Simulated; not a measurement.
One change: `B[C](=C)[AlH2]` becomes `BC(=C)[SiH2][SiH3]`.

PBE0-D4/def2-TZVP geometries, multiplicity 1. Each molecule was computed in one conformer, which needn't be the lowest.

| property | `B[C](=C)[AlH2]` |
| --- | --- |
| HOMO energy (PBE0/def2-TZVPP) / eV | -7.71 |
| LUMO energy (PBE0/def2-TZVPP) / eV | -2.35 |
| HOMO energy (ωB97M-V/def2-TZVPP) / eV | -9.90 |
| HOMO energy (B3LYP/def2-TZVPP) / eV | -7.53 |
| size of the dipole moment (PBE/def2-TZVPP) / D | 1.29 |
| HOMO–LUMO gap (PBE0/def2-TZVPP) / eV | 5.36 |

Task: What does the change do to each property? (Estimate.)

Result: Computed: 
| property | `BC(=C)[SiH2][SiH3]` | shift |
| --- | --- | --- |
| HOMO energy (PBE0/def2-TZVPP) / eV | -7.83 | -0.12 |
| LUMO energy (PBE0/def2-TZVPP) / eV | -2.33 | 0.02 |
| HOMO energy (ωB97M-V/def2-TZVPP) / eV | -9.84 | 0.06 |
| HOMO energy (B3LYP/def2-TZVPP) / eV | -7.63 | -0.10 |
| size of the dipole moment (PBE/def2-TZVPP) / D | 1.31 | 0.02 |
| HOMO–LUMO gap (PBE0/def2-TZVPP) / eV | 5.50 | 0.14 |

Dipoles are sizes alone; their direction can turn.

B3LYP here is the variant with VWN-RPA as its local correlation; programs differ in this.

Wall times of runs on species here (10 to 14 atoms): PBE0-D4/def2-TZVPP single point (2 runs), 3.6 to 5.5 s each on 2 to 4 threads; PBE0-D4/def2-TZVP vibrational analysis, 2.8 min on 2 threads. The processor was Arm Neoverse V1. The hosts were shared with other jobs. The program was a development build.
